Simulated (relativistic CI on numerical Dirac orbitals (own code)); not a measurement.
**Inner-shell lines of Lv93+**

Calculated at this level of theory: Dirac-Coulomb-Breit CI, KLI orbitals optimised for each configuration, model QED, valence Slater integrals scaled by 0.9 (own radial code, finite nucleus).

Configuration list (outside the closed core 1s2 2p6 3s2 3p6): 2s2.3d5, 2s.3d5.4p. Levels of other configurations are missing.

The table holds the strongest lines. The upper levels have an inner-shell vacancy. Auger decay, open to those above the ionisation limit, is not computed, and radiative decays to configurations outside the model are missing too. Absolute energies can be off by a few tenths of a per cent, and at this charge the scaling can make term splittings too narrow, so close lines can change order. LS names give the leading component, which can be well under half, for lower levels too. Brackets number the levels in order of energy.

```tsv
E (eV)	Upper	Lower	A (s⁻¹)	gA (s⁻¹)
42407.8	2s.3d5.4p 4D°_7/2 [38]	2s2.3d5 2D_5/2 [1]	1.36e+15	1.08e+16
42419.1	2s.3d5.4p 4H°_13/2 [44]	2s2.3d5 2H_11/2 [3]	1.36e+15	1.90e+16
42421.8	2s.3d5.4p 4G°_11/2 [49]	2s2.3d5 2G_9/2 [6]	1.14e+15	1.36e+16
42423.0	2s.3d5.4p 4F°_9/2 [46]	2s2.3d5 4G_7/2 [4]	1.23e+15	1.23e+16
42425.1	2s.3d5.4p 2G°_9/2 [61]	2s2.3d5 2G_7/2 [8]	1.13e+15	1.13e+16
42425.5	2s.3d5.4p 6P°_7/2 [43]	2s2.3d5 4P_5/2 [2]	1.26e+15	1.01e+16
42426.5	2s.3d5.4p 4F°_7/2 [54]	2s2.3d5 2D_5/2 [7]	1.21e+15	9.67e+15
42435.9	2s.3d5.4p 2K°_15/2 [80]	2s2.3d5 2I_13/2 [13]	1.36e+15	2.18e+16
42437.1	2s.3d5.4p 4H°_13/2 [79]	2s2.3d5 4G_11/2 [12]	1.23e+15	1.73e+16
42441.8	2s.3d5.4p 4G°_11/2 [90]	2s2.3d5 2H_9/2 [19]	1.36e+15	1.63e+16
42441.9	2s.3d5.4p 2H°_11/2 [126]	2s2.3d5 2G_9/2 [25]	1.36e+15	1.63e+16
42442.7	2s.3d5.4p 4G°_9/2 [113]	2s2.3d5 2G_7/2 [23]	9.24e+14	9.24e+15
42443.9	2s.3d5.4p 4G°_11/2 [84]	2s2.3d5 4G_9/2 [15]	7.06e+14	8.47e+15
42444.1	2s.3d5.4p 6P°_7/2 [78]	2s2.3d5 6S_5/2 [11]	1.15e+15	9.19e+15
42445.0	2s.3d5.4p 2G°_9/2 [101]	2s2.3d5 2G_7/2 [20]	1.26e+15	1.26e+16
42445.4	2s.3d5.4p 6G°_7/2 [111]	2s2.3d5 4F_5/2 [22]	1.16e+15	9.25e+15
42446.2	2s.3d5.4p 4H°_13/2 [85]	2s2.3d5 2I_13/2 [13]	7.13e+14	9.98e+15
42446.8	2s.3d5.4p 4G°_7/2 [89]	2s2.3d5 2F_5/2 [16]	1.26e+15	1.01e+16
42448.0	2s.3d5.4p 2F°_7/2 [137]	2s2.3d5 2D_5/2 [27]	1.36e+15	1.09e+16
42452.9	2s.3d5.4p 2F°_7/2 [65]	2s2.3d5 2G_9/2 [6]	1.03e+15	8.20e+15
42453.8	2s.3d5.4p 2G°_9/2 [59]	2s2.3d5 2H_11/2 [3]	9.04e+14	9.04e+15
42458.6	2s.3d5.4p 2I°_13/2 [153]	2s2.3d5 2H_11/2 [29]	1.36e+15	1.91e+16
42461.1	2s.3d5.4p 4G°_11/2 [158]	2s2.3d5 2G_9/2 [32]	1.15e+15	1.38e+16
42462.4	2s.3d5.4p 4F°_9/2 [155]	2s2.3d5 2F_7/2 [30]	1.25e+15	1.25e+16
42464.6	2s.3d5.4p 2G°_9/2 [170]	2s2.3d5 2G_7/2 [34]	1.30e+15	1.30e+16
42465.2	2s.3d5.4p 4D°_7/2 [152]	2s2.3d5 4P_5/2 [28]	1.26e+15	1.00e+16
42466.0	2s.3d5.4p 2F°_7/2 [164]	2s2.3d5 2D_5/2 [33]	1.22e+15	9.73e+15
42470.5	2s.3d5.4p 2K°_13/2 [99]	2s2.3d5 2I_13/2 [13]	6.30e+14	8.83e+15
42471.1	2s.3d5.4p 2F°_5/2 [182]	2s2.3d5 2D_3/2 [36]	1.36e+15	8.15e+15
42471.5	2s.3d5.4p 2F°_7/2 [134]	2s2.3d5 2G_9/2 [25]	1.34e+15	1.07e+16
42478.0	2s.3d5.4p 2H°_11/2 [104]	2s2.3d5 2I_13/2 [13]	1.15e+15	1.38e+16
42486.8	2s.3d5.4p 2F°_7/2 [252]	2s2.3d5 2D_5/2 [37]	1.37e+15	1.09e+16
42491.9	2s.3d5.4p 2F°_7/2 [174]	2s2.3d5 2G_9/2 [32]	1.04e+15	8.29e+15
42492.9	2s.3d5.4p 2G°_9/2 [168]	2s2.3d5 2H_11/2 [29]	1.12e+15	1.12e+16
43797.4	2s.3d5.4p 2K°_15/2 [291]	2s2.3d5 2I_13/2 [13]	5.26e+14	8.41e+15
```

Run time: the calculation behind this needed 0.68 s of wall time on one thread (processor not recorded).
